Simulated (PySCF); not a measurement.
**Telling isomers of C6H7F apart by NMR**

One averaged value for each set of equivalent atoms, non-relativistic Hamiltonian, single conformer, no solvent. GFN2-xTB geometry; spin–spin couplings from B3LYP/pcJ-1 (spin–dipole term left out of most H,H and C,H couplings); shieldings: GIAO PBE0/pcSseg-1; PySCF 2.14.0 with density-fitted response routines.

δ = σ(ref) − σ, references computed at the same level: ¹H (σ = 31.72 ppm) and ¹³C (σ = 186.93 ppm) vs TMS. Multiplet labels drop J under 1 Hz and among equivalent protons, and merge close values. Unscaled 3J(H,H) run several per cent high. Splittings of carbon signals by F and P are missing where no couplings were computed. Where no couplings were computed, multiplicities follow the n + 1 count of equivalent neighbours, and m marks all less simple cases (inequivalent or close neighbours, rings, F or P nearby). One-bond C–F couplings are unscaled and too large by tens of Hz. Shifts are as computed. Against solution values, carbons near 30 ppm lie about +3 ppm off and those near 130 ppm about +5 ppm. Of 1309 compounds with measured shifts, 239 miss one by over three times the rms of a fit or turn the order of signals round; such compounds aren't used in these exercises.

(1) Tabulate the signals of `CC#C/C=C/CF`, `C#C/C(F)=C\CC`, `C=C[C@@H]1C=C[C@H]1F`, `C=C/C=C/C(=C)F`, `C=CC1=C(CF)C1` and their relative energies.

(2) What is the quickest way to tell C=C/C=C/C(=C)F from C=CC1=C(CF)C1?

(3) What is the quickest way to tell C#C/C(F)=C\CC from C=C/C=C/C(=C)F?

(4) What is the quickest way to tell C=C[C@@H]1C=C[C@H]1F from C=C/C=C/C(=C)F?

## Answers

(1) 
```tsv
SMILES	carbon types	δC	δH	E rel. (kcal/mol)
CC#C/C=C/CF	2×C 2×CH 1×CH2 1×CH3	145.6, 115.9, 98.3, 86.8, 84.5, 5.9	6.10 (m, 1H), 6.08 (m, 1H), 5.40 (m, 2H), 2.19 (s, 3H)	17.6
C#C/C(F)=C\CC	2×C 2×CH 1×CH2 1×CH3	150.7, 131.6, 94.7, 78.5, 26.1, 16.7	6.02 (dt, 1H), 3.06 (d, 1H), 2.34 (dqd, 2H), 1.09 (td, 3H)	23.1
C=C[C@@H]1C=C[C@H]1F	5×CH 1×CH2	153.9, 147.1, 146.7, 123.3, 95.5, 61.0	6.62 (m, 1H), 6.49 (m, 1H), 5.95 (m, 1H), 5.61 (m, 1H), 5.38 (m, 1H), 5.11 (m, 1H), 3.46 (m, 1H)	17.1
C=C/C=C/C(=C)F	1×C 3×CH 2×CH2	173.6, 144.3, 140.6, 130.9, 129.3, 101.2	6.84 (m, 1H), 6.64 (m, 1H), 6.05 (m, 1H), 5.75 (m, 1H), 5.63 (m, 1H), 5.06 (m, 1H), 4.67 (m, 1H)	0.0
C=CC1=C(CF)C1	2×C 1×CH 3×CH2	131.2, 130.9, 120.9, 117.9, 86.9, 11.2	7.21 (m, 1H), 6.05 (m, 2H), 5.95 (m, 1H), 5.84 (m, 1H), 1.18 (s, 2H)	33.0
```

Energies are electronic energies at PBE0/pcSseg-1 on these geometries, without zero-point or thermal terms, each for the one conformer computed, which needn't be the lowest.

(2) Both give the same number of carbon signals, but DEPT or the intensities differ. The first has a fully substituted alkene carbon (C) at 173.6 ppm, the second a three-membered-ring carbon (CH2) at 11.2 ppm. Their most deshielded carbons lie at 173.6 and 131.2 ppm.

(3) Both give the same number of carbon signals, but DEPT or the intensities differ. The first has an alkyne carbon (C) at 78.5 ppm, the second a terminal =CH2 carbon at 129.3 ppm. Their most deshielded carbons lie at 150.7 and 173.6 ppm. In the proton spectra the most deshielded non-exchanging signals are 6.02 (dt, J = 11.2, 9.4 Hz, 1H) and 6.84 (m, 1H).

(4) Both give the same number of carbon signals, but DEPT or the intensities differ. The first has an allylic sp3 CH at 61.0 ppm, the second a fully substituted alkene carbon (C) at 173.6 ppm. Their most deshielded carbons lie at 153.9 and 173.6 ppm.

Wall time of the runs with 14 atoms in the input: PBE0/pcSseg-1 NMR shielding (5 runs), 18 to 41 s each; B3LYP/pcJ-1 indirect spin-spin coupling, 58 s. They ran on one thread of various Arm Neoverse processors. This isn't a like-for-like benchmark. The hosts were shared with other jobs.
